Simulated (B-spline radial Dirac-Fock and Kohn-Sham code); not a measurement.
How the binding energies of No²²⁺ add up

System: No²²⁺, [Xe] 4f14 5d10 6s2; nuclear rms radius 5.8989 fm (A = 259).

Input file task.json (cfg lists n, l and occupation; rrms is the nuclear radius in fm):

```json
{"items": [{
  "Z": 102,
  "q": 22,
  "cfg": [[1, 0, 2], [2, 0, 2], [2, 1, 6], [3, 0, 2], [3, 1, 6], [3, 2, 10], [4, 0, 2], [4, 1, 6], [4, 2, 10], [4, 3, 14], [5, 0, 2], [5, 1, 6], [5, 2, 10], [6, 0, 2]],
  "A": 259,
  "rrms": 5.8989,
  "do": ["binding"]
}]}
```

Command: `python xray_run.py task.json out`

Level of theory: ΔSCF Dirac-Fock with Breit, self-energy and vacuum polarisation, finite nucleus, configuration average; a B-spline atomic structure program. Electron correlation is not included. Energies are counted from the vacuum level.

All terms are in eV, carry their sign (relaxation lowers the binding energy) and add up to the binding energy; ⟨r⟩ is the mean radius of the orbital in the initial state.

```tsv
subshell	−ε (Koopmans)	relaxation	Gaunt	retardation	QED	binding energy	⟨r⟩ (bohr)
K	150928.3	-104.98	-768.60	74.95	-372.06	149757.6	0.012
L1	30007.9	-58.24	-99.61	8.15	-66.06	29792.2	0.048
L2	29041.8	-65.05	-165.95	14.20	-8.94	28816.0	0.038
L3	22551.0	-56.40	-98.57	24.97	-9.39	22411.6	0.050
M1	8312.2	-29.21	-20.89	1.82	-15.40	8248.5	0.125
M2	7868.0	-31.13	-34.12	2.30	-2.54	7802.5	0.117
M3	6318.8	-26.54	-19.77	5.27	-2.63	6275.1	0.138
M4	5637.1	-30.59	-15.05	1.54	1.00	5594.0	0.118
M5	5346.3	-29.16	-10.71	1.68	0.32	5308.5	0.124
N1	2675.8	-10.26	-5.29	0.48	-4.25	2656.5	0.269
N2	2467.3	-10.57	-8.64	0.56	-0.59	2448.1	0.266
N3	2035.8	-8.44	-4.56	1.36	-0.64	2023.5	0.304
N4	1710.4	-8.93	-2.88	0.26	0.32	1699.2	0.297
N5	1634.1	-8.35	-1.79	0.31	0.15	1624.4	0.308
N6	1205.4	-9.56	-0.34	-0.08	0.33	1195.8	0.289
N7	1184.1	-9.24	0.17	-0.07	0.26	1175.3	0.294
O1	1024.3	-2.09	-1.48	0.14	-1.19	1019.7	0.537
O2	931.9	-2.06	-2.31	0.14	-0.13	927.5	0.550
O3	810.5	-1.50	-1.19	0.38	-0.15	808.0	0.616
O4	668.3	-1.40	-0.62	0.06	0.11	666.4	0.649
O5	648.5	-1.25	-0.36	0.08	0.06	647.1	0.669
P1	496.8	-0.34	-0.52	0.05	-0.42	495.6	0.973
```

For the deepest level, K (1s), the Breit terms make up -0.463 % of the binding energy, QED -0.248 % and orbital relaxation -0.070 %.

Spin-orbit splittings: 2p 6404.4 eV, 3p 1527.4 eV, 3d 285.5 eV, 4p 424.6 eV, 4d 74.74 eV, 4f 20.49 eV, 5p 119.5 eV, 5d 19.34 eV.

Going to the tabulated ground configuration of the next ion removes an electron from P1 (6s), computed at 495.6 eV. NIST lists 496 ± 4 eV as the ionisation energy of this species (theoretical), +0.41 eV from the computed value, within the stated uncertainty.
